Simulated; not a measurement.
Computed order of ionisation of moscovium. At each step one electron was removed from each of the four highest sub-shells of the ion before, moves of one valence electron (up to charge 6) and the configuration listed by NIST were tried, and the lowest configuration was kept. Code: a radial shooting solver on a logarithmic mesh with Libxc functionals. Model: scalar-relativistic Kohn-Sham, LDA (Slater exchange, Perdew-Wang correlation), spin-polarised, spherical densities, finite nucleus; Fermi nuclear charge, rms radius of each element as measured or else 0.836 A^(1/3) + 0.57 fm. Open shells are filled with parallel spins first.

| species | lowest configuration found | margin to the next tried (eV) | IE (eV) |
|---|---|---|---|
| Mc | [Rn] 5f14 6d10 7s2 7p3 | 14.706 | 8.074 |
| Mc+ | [Rn] 5f14 6d10 7s2 7p2 | 14.082 | 14.923 |
| Mc2+ | [Rn] 5f14 6d10 7s2 7p1 | 15.390 | 22.305 |
| Mc3+ | [Rn] 5f14 6d10 7s2 | 16.968 | 48.853 |
| Mc4+ | [Rn] 5f14 6d10 7s1 | 5.701 | 60.579 |
| Mc5+ | [Rn] 5f14 6d10 | 6.250 | 80.044 |
| Mc6+ | [Rn] 5f14 6d9 | 7.593 | 95.106 |
| Mc7+ | [Rn] 5f14 6d8 | 68.146 | 110.63 |
| Mc8+ | [Rn] 5f14 6d7 | 69.458 | 126.56 |
| Mc9+ | [Rn] 5f14 6d6 | 70.830 | 142.83 |
| Mc10+ | [Rn] 5f14 6d5 | 72.274 | 163.93 |
| Mc11+ | [Rn] 5f14 6d4 | 69.224 | 181.42 |
| Mc12+ | [Rn] 5f14 6d3 | 71.180 | 199.23 |
| Mc13+ | [Rn] 5f14 6d2 | 73.239 | 217.32 |

Open shells are spherical and high-spin; term and fine-structure splittings are not resolved. Spin-orbit splitting is averaged out at the scalar-relativistic level.

Time and hardware: 15 timed runs behind this needed 0.48 to 4.8 s of wall time each (median 0.53 s), on one thread (processor not recorded).
